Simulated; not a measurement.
Results of a calculation; reference values are marked as such.
Species: Mo I. Configuration: [Kr] 4d5 5s1 (the NIST ground configuration).

Level of theory: scalar-relativistic Kohn-Sham, SCAN, spin-unpolarised, spherical densities, finite nucleus; meta-GGA in the generalised Kohn-Sham scheme; Fermi nuclear charge, rms radius 4.4091 fm (a radial shooting solver on a logarithmic mesh with Libxc functionals).

Energy parts (hartree):
part                       energy
total                 -4049.44963
kinetic                4175.36633
electron-nucleus      -9758.42470
Hartree                1657.82833
exchange-correlation   -124.21959

Orbitals (lengths in bohr, moments of r in powers of bohr; r(max) is where P^2 peaks):
| orbital | occ. | eigenvalue (hartree) | r(max) |
|---|---|---|---|
| 1s | 2 | -730.0597 | 0.02287 |
| 2s | 2 | -103.6046 | 0.1294 |
| 2p | 6 | -92.50550 | 0.1036 |
| 3s | 2 | -17.84340 | 0.3830 |
| 3p | 6 | -14.16826 | 0.3770 |
| 3d | 10 | -8.22133 | 0.3234 |
| 4s | 2 | -2.44094 | 0.9920 |
| 4p | 6 | -1.46114 | 1.072 |
| 4d | 5 | -0.13719 | 1.372 |
| 5s | 1 | -0.15079 | 2.967 |

The highest occupied level is 4d at -3.733 eV. Summed over all electrons, <r^2> = 57.43 bohr^2, which gives a Langevin (diamagnetic) susceptibility term of -45.5 x 10^-6 cm^3/mol.

Empty levels of this run are not shown, since the potential may be unsettled where no density lies.

Time and hardware: the calculation behind this needed 0.17 s of wall time on one thread (processor not recorded).
